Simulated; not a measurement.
Dispersion coefficients C6 (hartree bohr^6) between ground-configuration atoms and ions, from the Casimir-Polder integral (3/pi) of alpha_A(iw) alpha_B(iw). All-electron calculation, non-relativistic Kohn-Sham, exchange-only LDA, spin-polarised, spherical densities, point nucleus; open shells are filled with parallel spins first (spin-orbit coupling, left out, can overturn this in heavy ions). Program: a radial shooting solver on a logarithmic mesh with Libxc functionals. Response by self-consistent Sternheimer equations with the Hartree and adiabatic exchange-only LDA kernel. For heavy and open-shell atoms this level of theory can miss by tens of per cent.

C6,Xe,Cs+,Ba2+,La3+,Ce4+,Pr5+,Nd6+,Pm7+,Sm8+
Xe,332.9,,,,,,,,
Cs+,220.6,150.0,,,,,,,
Ba2+,160.8,111.2,83.46,,,,,,
La3+,123.7,86.62,65.60,51.94,,,,,
Ce4+,98.54,69.71,53.19,42.35,34.70,,,,
Pr5+,80.57,57.45,44.09,35.28,29.03,24.36,,,
Nd6+,66.30,47.30,36.34,29.10,23.97,20.14,16.66,,
Pm7+,55.09,39.39,30.32,24.33,20.07,16.89,13.98,11.75,
Sm8+,46.10,33.00,25.44,20.44,16.88,14.22,11.78,9.912,8.366

Static polarisabilities (bohr^3): Xe ([Xe]) 30.71, Cs+ ([Xe]) 17.05, Ba2+ ([Xe]) 11.24, La3+ ([Xe]) 8.071, Ce4+ ([Xe]) 6.117, Pr5+ ([Xe]) 4.808, Nd6+ ([Kr] 4d10 4f2 5s2 5p4) 3.969, Pm7+ ([Kr] 4d10 4f3 5s2 5p3) 3.276, Sm8+ ([Kr] 4d10 4f4 5s2 5p2) 2.734. The combination rule 2 Ca Cb / ((alpha_b/alpha_a) Ca + (alpha_a/alpha_b) Cb) gives 39.18 for Cs+-Pm7+, against 39.39 from the integral.

Cost: 9 timed runs behind this needed 0.95 to 1.1 s of wall time each (median 0.99 s), on one thread (processor not recorded).
